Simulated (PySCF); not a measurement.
A side-by-side comparison of computed properties.

First species: C₅H₁₁P.
Numbering: `[CH3:1][P:2]1[CH2:3][CH2:4][CH2:5][CH2:6]1` (hydrogens: H7, H8, H9 on C1; H10, H11 on C3; H12, H13 on C4; H14, H15 on C5; H16, H17 on C6)

Second species: FH₈NSi₃.
SMILES: `N[Si](F)([SiH3])[SiH3]`

Levels: wB97X-D/def2-SVPD for HOMO energy, LUMO energy, HOMO–LUMO gap and static isotropic polarisability; TDDFT wB97X-D/def2-SVPD for lowest singlet excitation; TDA wB97X-D/def2-SVPD for lowest triplet excitation (Tamm–Dancoff). Geometries: GFN2-xTB. Each structure is a single optimised conformer of the isolated species, non-relativistic unless stated; the electronic structure was computed with PySCF and density fitting.

Dipoles, sizes and rotational constants follow the conformer. The torsions of the flexible species, by atom-mapped SMILES:
- `[NH2:1][Si:2]([F:3])([SiH3:4])[SiH3:5]`: H–N1–Si2–F3 -39°, H–N1–Si2–F3 180°

The conformers of `CP1CCCC1` aren't listed.

Values for the first species:

```
HOMO energy                              : -8.20 eV
LUMO energy                              : 2.38 eV
HOMO–LUMO gap                            : 10.58 eV
Lowest singlet excitation                : 6.44 eV
Lowest triplet excitation (Tamm–Dancoff) : 5.44 eV
Static isotropic polarisability          : 82.4 au
```

Estimate the same properties for the second species, and the change in each.

```csv
property,first,second,second less first
HOMO energy,-8.20 eV,-9.02 eV,-0.82 eV
LUMO energy,2.38 eV,0.76 eV,-1.62 eV
HOMO–LUMO gap,10.58 eV,9.78 eV,-0.80 eV
lowest singlet excitation,6.44 eV,5.30 eV,-1.14 eV
lowest triplet excitation (Tamm–Dancoff),5.44 eV,4.71 eV,-0.73 eV
static isotropic polarisability,82.4 au,95.1 au,+12.7 au
```

On the first: The vertical singlet–triplet gap S1 − T1 is 1.00 eV (TDDFT singlet less Tamm–Dancoff triplet). S1 lies 4.14 eV below the HOMO–LUMO gap; its leading configuration is HOMO→LUMO+1, weight 0.69.

On the second: The polarisability is 14.09 Å³ as a volume (1 au = 0.148185 Å³), or 1.44 au for each of the 66 electrons. The 8 singlets span 5.30 to 7.79 eV, and their oscillator strengths add up to 0.70.

Time and hardware: of two timed runs behind this (TDDFT wB97X-D/def2-SVPD; inputs of 13 to 17 atoms), the shorter took 14 s of wall time and the longer 43 s, on one thread of AMD EPYC 9R45 or Arm Neoverse V1. The hosts were shared, so the times are rough.
